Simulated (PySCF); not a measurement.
Geometry (Å), atoms numbered from 1 in this order:
```xyz
18

C     2.546   -0.693   -0.795
Si    1.322    0.727   -0.450
O     1.416    1.189    1.119
Si   -0.904    0.084   -0.478
Si   -2.347    1.713    0.345
Si   -1.219   -2.000    0.524
H     3.580   -0.397   -0.631
H     2.346   -1.546   -0.151
H     2.466   -1.036   -1.821
H     1.782    1.856   -1.282
H     2.244    1.425    1.529
H    -1.255   -0.099   -1.913
H    -2.386    2.937   -0.461
H    -3.737    1.244    0.418
H    -1.988    2.129    1.703
H    -2.631   -2.381    0.647
H    -0.576   -3.106   -0.196
H    -0.669   -2.042    1.883
```

Calculated, not measured (PySCF 2.14.0 with density-fitted response routines): geometry from GFN2-xTB, σ from GIAO-PBE0/pcSseg-1. Single conformer, gas phase, one averaged value for each set of equivalent atoms, non-relativistic.

Chemical shifts δ = σref − σ; $^{13}$C (σ = 186.93 ppm) and $^{1}$H (σ = 31.72 ppm) and $^{29}$Si (σ = 349.16 ppm) against TMS; $^{17}$O (σ = 336.08 ppm) against H2O, all at this level.

| atoms | nucleus | count | δ (ppm) |
| --- | --- | --- | --- |
| H12 | $^{1}$H | 1 | ? |
| H11 | $^{1}$H | 1 | 0.79 |
| Si5 | $^{29}$Si | 1 | -111.9 |
| Si4 | $^{29}$Si | 1 | -144.4 |
| H10 | $^{1}$H | 1 | ? |
| C1 | $^{13}$C | 1 | 4.9 |
| O3 | $^{17}$O | 1 | ? |
| Si6 | $^{29}$Si | 1 | -113.4 |
| H13/H14/H15 | $^{1}$H | 3 | ? |
| H7/H8/H9 | $^{1}$H | 3 | 0.37 |
| H16/H17/H18 | $^{1}$H | 3 | 3.66 |
| Si2 | $^{29}$Si | 1 | 5.7 |

**Question.** Estimate the values marked ?.

**Answer.** 
- H10: 5.85 ppm, hydrogen on a silicon bonded to C, O, Si
- H13/H14/H15: 3.67 ppm, hydrogen on a silicon bonded to Si
- H12: 2.99 ppm, hydrogen on a silicon bonded to 3 Si
- O3: 26.8 ppm, oxygen bonded to Si, H

Exchangeable OH/NH protons stand at their gas-phase positions; hydrogen bonding in a real sample shifts them, mostly to higher δ. Shifts are as computed. Against solution values, carbons near 30 ppm lie about +3 ppm off and those near 130 ppm about +5 ppm. Of 1309 compounds with measured shifts, 239 miss one by over three times the rms of a fit or turn the order of signals round; such compounds aren't used in these exercises. Experimental scales use liquid or dissolved standards, which lie at an offset from isolated H2O (liquid H2O: subtract about 36 ppm).

Time and hardware: the PBE0/pcSseg-1 NMR shielding run behind this (18 atoms in its input) took 43 s (wall time) on one thread of Arm Neoverse V1, with a peak memory of 0.86 GiB. The host was shared with other jobs, which can slow a run.
